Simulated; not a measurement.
All-electron atom: the neon ion Ne4+ in [He] 2s2 2p2.

All-electron calculation, non-relativistic Kohn-Sham, LDA (Slater exchange, Perdew-Zunger correlation), spin-polarised, spherical densities, point nucleus; open shells are filled with parallel spins first. Program: a radial shooting solver on a logarithmic mesh with Libxc functionals.

Energy parts (hartree):
part                      energy
total                 -119.95921
kinetic                119.65037
electron-nucleus      -266.30080
Hartree                 35.59658
exchange-correlation    -8.90536

Orbitals (lengths in bohr, moments of r in powers of bohr; r(90%) holds 90 % of the orbital's charge):
[
 {"orbital": "1s up", "occ.": "1", "eigenvalue (hartree)": "-34.79937", "<r^2>": "0.03397", "r(90%)": "0.284", "<1/r>": "9.564"},
 {"orbital": "1s down", "occ.": "1", "eigenvalue (hartree)": "-34.68488", "<r^2>": "0.03374", "r(90%)": "0.283", "<1/r>": "9.586"},
 {"orbital": "2s up", "occ.": "1", "eigenvalue (hartree)": "-4.87236", "<r^2>": "0.6867", "r(90%)": "1.18", "<1/r>": "1.919"},
 {"orbital": "2s down", "occ.": "1", "eigenvalue (hartree)": "-4.64956", "<r^2>": "0.7121", "r(90%)": "1.21", "<1/r>": "1.879"},
 {"orbital": "2p up", "occ.": "2", "eigenvalue (hartree)": "-4.11100", "<r^2>": "0.6032", "r(90%)": "1.15", "<1/r>": "1.841"},
 {"orbital": "2p down", "occ.": "0", "eigenvalue (hartree)": "-3.86235", "<r^2>": "0.6384", "r(90%)": "1.19", "<1/r>": "1.803"}
]

The highest occupied level is 2p up at -111.87 eV. The electron density at the nucleus is 628.2 e/bohr^3. Summed over all electrons, <r^2> = 2.673 bohr^2, which gives a Langevin (diamagnetic) susceptibility term of -2.12 x 10^-6 cm^3/mol. Spin moment in Bohr magnetons: 2. Virial ratio -V/T = 2.00258. The spin density at the nucleus is -0.223 e/bohr^3 (1s -1.295, 2s 1.073), a Fermi contact field of -11.7 T.

Cost: the run behind this took 0.05 s (wall time) on one thread (processor not recorded).
